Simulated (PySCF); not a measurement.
Static response to an electric field

Compound: C5H5NO.
Structure used (GFN2-xTB), in Å, numbered top down from 1:
```
atom  x, y, z in Å
C1     2.5616   -0.1068    1.2271
C2     1.8572   -0.4054    0.2997
C3     1.0159   -0.7456   -0.7776
C4    -0.2704   -0.3842   -0.8436
N5    -0.9011    0.3568    0.1401
C6    -2.2066    0.7246    0.0751
O7    -2.9593    0.4573   -0.8244
H8     3.1959    0.1392    2.0255
H9     1.4603   -1.3239   -1.5733
H10   -0.9114   -0.6470   -1.6711
H11   -0.3335    0.6227    0.9340
H12   -2.5074    1.3116    0.9622
```

Level: PBE0/def2-SVPD (PySCF), static field, nuclei fixed, core orbitals frozen in the response. The polarisability tensor in these axes (au):

```
x   112.83 -10.93  19.16
y   -10.93  50.90   8.21
z    19.16   8.21  68.34
```

Q: What are the eigenvalues, a third of the trace, and Δα (Δα² = ½Σ(αi − αj)² over the three pairs)?

A: Principal values 42.95, 68.37 and 120.75 au; mean 77.35 au = 11.46 Å³ = 12.75 × 10⁻⁴⁰ C²·m²/J; Δα = 68.71 au (89 % of the mean).

Q: What is the dipole moment, and where does it point?

A: (2.14, 0.44, 1.98) D, 2.95 D in size, pointing from the negative to the positive side. Measured along this direction, the outermost atoms are O7 at the negative end and H8 at the positive end.

Q: Sum over states: ᾱ = Σ f/ω², ω in Eh. What share falls to these 6 lowest TDDFT singlets (eV, f)? 4.99, 0.5264; 5.08, 0.0007; 5.55, 0.0002; 5.76, 0.0010; 6.14, 0.0058; 6.48, 0.0048.

A: They add up to 15.92 au, 20.6 % of the 77.35 au; the largest single term is 15.67 au, from the state at 4.99 eV. Terms in order: 15.67, 0.02, 0.00, 0.02, 0.11, 0.08 au. Higher excitations give the rest. The strengths listed sum to 0.539.

Q: What molar refraction does this α imply?

A: Lorentz–Lorenz: R = (4π/3)N_A α = 2.5225 cm³/(mol·Å³) × 11.46 Å³ = 28.9 cm³/mol, in the limit of long wavelengths.

Q: Find the Langevin capture rate constant for NO+ (29.998 u) meeting this molecule (95.037 u), k = 2.342 × 10⁻⁹ cm³/s × √(α in Å³ / reduced mass in u).

A: The reduced mass is 22.80 u, so k = 1.66 × 10⁻⁹ cm³/s. The formula leaves out the permanent dipole, which adds to the capture rate.

Q: Along which axes do the principal values lie, and how far do the nuclei extend along each?

A: Largest value along (0.94, -0.11, 0.33), where the nuclei span 6.74 Å; middle along (-0.22, 0.53, 0.82), 4.36 Å; least along (0.26, 0.84, -0.47), 0.00 Å. The response follows the extents in order.

Q: Rayleigh depolarisation ratio (linearly polarised light, static tensor)?

A: ρ = 3Δα²/(45ᾱ² + 4Δα²) = 14162.5/(269269 + 18883.4) = 0.0491.

Isolated species at its GFN2-xTB geometry (one conformer only).

The TDDFT PBE0/def2-SVPD run behind this (12 atoms in its input) took 65 s of wall time on one thread (processor not recorded).
